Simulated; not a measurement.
A set of 12 reactions (group exchange), with CCSD(T)/CBS values in kJ/mol:

```tsv
reaction	ΔE
`FC[S][AlH2]` + `CBC(C)F` → `CC(F)[BH][AlH2]` + `CSCF`	182.3
`N#C[SiH2]Cl` + BH₃ → `B[SiH2]C#N` + HCl	100.5
`C=N[Si](N)(O)F` + `NC(N)(F)F` → `C=N[Si](N)(N)F` + `NC(O)(F)F`	52.2
`C[SiH2]C1CC1` + `FBF` → `FB(F)C1CC1` + `C[SiH3]`	-21.9
`CCCCCCCC#N` + `CCC#N` → `N#CCCCCC#N` + `CCCCC`	0.7
`F[CH2][AlH][GeH3]` + `F[SiH2][AlH2]` → `F[SiH]([AlH2])[GeH3]` + `F[CH2][AlH2]`	15.1
`C=[CH][Al]([CH3])[SiH3]` + `[CH3][SbH][SH]` → `[CH3][Sb]([SiH3])[SH]` + `C=[CH][AlH][CH3]`	-29.1
`NBOC[SiH2]F` + BH₃ → `BBN` + `OC[SiH2]F`	136.6
`N[SiH2]C(=O)O` + `C=CC` → `C=CCC(=O)O` + `N[SiH3]`	10.2
`C[SiH2][SiH](F)[SiH3]` + `F/C=C/Br` → `C/C(Br)=C\F` + `F[SiH]([SiH3])[SiH3]`	18.6
`C[SiH](O)P` + `[F][AlH2]` → `[F][AlH][PH2]` + `C[SiH2]O`	-26.9
`[CH3][AlH][SiH2]S` + `CC(N)CN` → `[NH2][AlH][SiH2]S` + `CC(C)CN`	-125.0
```

Calculated with an electronic-structure code (gas phase, PBE0-D4/def2-TZVP geometries, no zero-point term in ΔE). CCSD(T)/CBS is the MP2 limit (def2-TZVPP, def2-QZVPP) plus CCSD(T) − MP2 in def2-TZVPP, frozen cores. This one scheme is used for every species. Double bonds are as drawn, so ΔE can hold a change between cis and trans. DFT in def2-TZVPP. B3LYP here is the variant with VWN-RPA as its local correlation; programs differ in this. def2 core potentials past Kr. For Br, Ge, Sb outer-core shells are correlated without core-valence functions, which leaves a few kJ/mol of doubt a bond. Scalar relativity is left out up to krypton. One conformer a species, not always the lowest. Close contacts that the SMILES don't draw, and that count in the energies: Al···F 2.00 Å in `FC[S][AlH2]`; Al···F 2.07 Å in `CC(F)[BH][AlH2]`.

Task: Give the mean, mean absolute and largest difference (level minus CCSD(T)/CBS, kJ/mol) for: PBE-D4, r2SCAN-D4, B3LYP-D4, ωB97X-V, B2PLYP, PBE, PBE0, B3LYP, SCS-MP2/def2-TZVPP, HF/def2-QZVPP, MP2/def2-QZVPP, SCS-MP2/def2-QZVPP, MP2/CBS(def2), CCSD/CBS(def2). (Best estimate.)

Result: the program gave:
```json
{"level": "PBE-D4", "mean": "-2.8", "mean absolute": "7.1", "largest": "-20.3"}
{"level": "r2SCAN-D4", "mean": "-1.0", "mean absolute": "2.8", "largest": "-7.2"}
{"level": "B3LYP-D4", "mean": "-0.3", "mean absolute": "2.2", "largest": "-5.6"}
{"level": "ωB97X-V", "mean": "-0.5", "mean absolute": "2.8", "largest": "5.9"}
{"level": "B2PLYP", "mean": "0.6", "mean absolute": "1.6", "largest": "-4.0"}
{"level": "PBE", "mean": "-2.9", "mean absolute": "7.9", "largest": "-23.4"}
{"level": "PBE0", "mean": "-1.9", "mean absolute": "5.4", "largest": "-15.7"}
{"level": "B3LYP", "mean": "-0.4", "mean absolute": "3.7", "largest": "8.1"}
{"level": "SCS-MP2/def2-TZVPP", "mean": "1.5", "mean absolute": "2.9", "largest": "8.8"}
{"level": "HF/def2-QZVPP", "mean": "2.0", "mean absolute": "6.3", "largest": "15.0"}
{"level": "MP2/def2-QZVPP", "mean": "1.6", "mean absolute": "4.4", "largest": "11.1"}
{"level": "SCS-MP2/def2-QZVPP", "mean": "1.5", "mean absolute": "3.2", "largest": "10.5"}
{"level": "MP2/CBS(def2)", "mean": "1.4", "mean absolute": "4.7", "largest": "12.1"}
{"level": "CCSD/CBS(def2)", "mean": "0.1", "mean absolute": "0.8", "largest": "-1.8"}
```

The largest T1 diagnostic in the set is 0.015, for `N[SiH2]C(=O)O` (customary mark 0.02).

CCSD(T)/CBS is a level of theory with its own doubt, and the functionals carry their triple-zeta basis error, so these figures describe this set and don't rank the functionals.

Wall times of runs on species here (2 to 24 atoms): PBE-D4/def2-TZVPP single point (47 runs), 0.25 to 23 s each on 2 to 5 threads, plus one NVIDIA H100 GPU for 5 of the runs; B3LYP-D4/def2-TZVPP single point (47 runs), 0.25 to 21 s each on 2 to 5 threads, plus one NVIDIA H100 GPU for 5 of the runs; wB97X-V/def2-TZVPP single point (47 runs), 0.6 to 19 s each on 2 to 5 threads, plus one NVIDIA H100 GPU for 5 of the runs; CCSD(T)/def2-QZVPP single point (6 runs), 0.95 to 49 s each on 2 to 4 threads, plus one NVIDIA H100 GPU for one of the runs; PBE0-D4/def2-TZVP relaxation (47 runs), 0.65 to 85 s each on 2 to 5 threads, plus one NVIDIA H100 GPU for 5 of the runs; PBE0-D4/def2-TZVP vibrational analysis (33 runs), 1.5 s to 4.1 min each on 2 to 4 threads, plus one NVIDIA H100 GPU for one of the runs. They ran on various AMD EPYC, Arm Neoverse and Intel Xeon processors (where recorded). Some hosts and some GPUs were shared with other jobs. The program was a development build.
